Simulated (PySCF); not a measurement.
**Functional dependence of a UV spectrum**

Compound: 1,5-dichloropentane, C5H10Cl2.
SMILES: `ClCCCCCCl`

Linear-response calculations in the def2-SVPD basis (PySCF; singlets by full response, triplets Tamm–Dancoff, core orbitals frozen in the response; HF means time-dependent Hartree–Fock). 'Strongest' is the level of largest summed f among the singlets computed (10 roots, of which the last may lack a degenerate partner); it can jump between rows when another state enters that window. S1 is the lowest singlet of each run and needn't be the same state throughout; f(S1) is that of one state. Isolated species at its PBE0-D3(BJ)/def2-SVP geometry (one conformer only).

```csv
functional,kind,S1 (eV),f(S1),strongest (eV),T1 (eV),HOMO (eV),gap (eV),"ionisation energy, ΔSCF (eV)"
LDA,LDA,6.49,0.001,7.03,6.26,-7.08,6.42,9.64
PBE,GGA,6.55,0.001,7.04,6.24,-6.99,6.49,9.48
B3LYP,"global hybrid, 20% exact exchange",7.15,0.004,7.86,6.54,-8.13,8.28,10.03
PBE0,"global hybrid, 25% exact exchange",7.31,0.004,8.17,6.62,-8.38,8.83,10.13
CAM-B3LYP,range-separated hybrid,7.35,0.003,8.34,6.68,-9.77,11.03,10.61
wB97X-D,range-separated hybrid,7.44,0.003,8.59,6.80,-10.27,12.43,10.62
LC-wPBE,range-separated hybrid,7.61,0.002,9.03,6.84,-11.20,13.58,11.16
HF,Hartree–Fock,8.32,0.003,10.27,7.46,-11.68,14.38,not settled
```

Problem. What does BHandHLYP (global hybrid, 50% exact exchange) give?

Solution. S1 (eV) 7.63, f(S1) 0.003, strongest (eV) 8.66, T1 (eV) 6.92, HOMO (eV) -9.65, gap (eV) 10.78, ionisation energy, ΔSCF (eV) 10.63. S1 runs from 6.49 eV (LDA) to 8.32 eV (HF), a spread of 1.83 eV, while the orbital gap spreads over 8.0 eV. Along PBE (0%), B3LYP (20%), PBE0 (25%), BHandHLYP (50%), HF (100%) S1 rises with the share of exact exchange. −ε(HOMO) comes closest to its own ΔSCF ionisation energy with LC-wPBE (+0.04 eV) and misses most with LDA (-2.56 eV). 'Not settled' means that the ion's SCF failed to converge or may have ended in another state than the lowest.

Time and hardware: 9 timed runs behind this (inputs of 17 atoms) took 83 s to 7.2 min of wall time each (median 3.8 min), on one thread (processor not recorded). Among them: TDDFT HF/def2-SVPD, 83 s; TDDFT BHandHLYP/def2-SVPD, 3.5 min; TDDFT PBE0/def2-SVPD, 3.7 min; TDDFT LDA/def2-SVPD, 4.3 min; TDDFT B3LYP/def2-SVPD, 4.4 min; TDDFT PBE/def2-SVPD, 7.2 min. This isn't a like-for-like benchmark.
